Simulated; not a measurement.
Results of a calculation; reference values are marked as such.
Valence configurations of Ds I (all share [Rn]). Level of theory: scalar-relativistic Kohn-Sham, PBE, spin-unpolarised, spherical densities, finite nucleus; Fermi nuclear charge, rms radius 6.05 fm (estimated from 0.836 A^(1/3) + 0.57 fm) (a radial shooting solver on a logarithmic mesh with Libxc functionals). Energies are relative to 5f14 6d9 7s1; eigenvalues in eV.

| valence | E (eV) | e(5f) | e(6d) | e(7p) | e(7s) |
|---|---|---|---|---|---|
| 5f14 6d9 7s1 | 0.000 | -55.705 | -5.708 | - | -7.965 |
| 5f14 6d7 7s1.5 7p1.5 | 9.003 | -62.590 | -10.824 | -2.622 | -11.588 |
| 5f14 6d7 7s1 7p2 | 13.556 | -63.639 | -11.726 | -3.024 | -12.277 |
| 5f13.5 6d9.5 7s1 | 25.687 | -58.661 | -6.073 | - | -8.012 |
| 5f14 6d5 7s1 7p4 | 34.751 | -71.504 | -17.215 | -4.731 | -15.831 |
| 5f13 6d8 7s1.5 7p1.5 | 63.449 | -68.866 | -11.895 | -2.627 | -11.869 |
| 5f13 6d9 7s0.5 7p1.5 | 63.680 | -66.989 | -10.794 | -2.489 | -11.290 |
| 5f13 6d6 7s1.5 7p3.5 | 86.038 | -77.035 | -17.738 | -4.442 | -15.663 |
| 5f12.5 6d9.5 7s1 7p1 | 88.096 | -68.973 | -10.280 | -2.043 | -10.621 |
| 5f13 6d5 7s1.5 7p4.5 | 100.32 | -81.119 | -20.534 | -5.268 | -17.393 |

A standard periodic table (an extrapolation for this element) lists [Rn] 5f14 6d9 7s1 as the ground configuration; this level of theory agrees among the configurations tried. The energies are those of spherical spin-averaged densities, not of single terms.

Cost: 10 timed runs behind this took 0.2 to 0.22 s of wall time each (median 0.21 s), on one thread (processor not recorded).
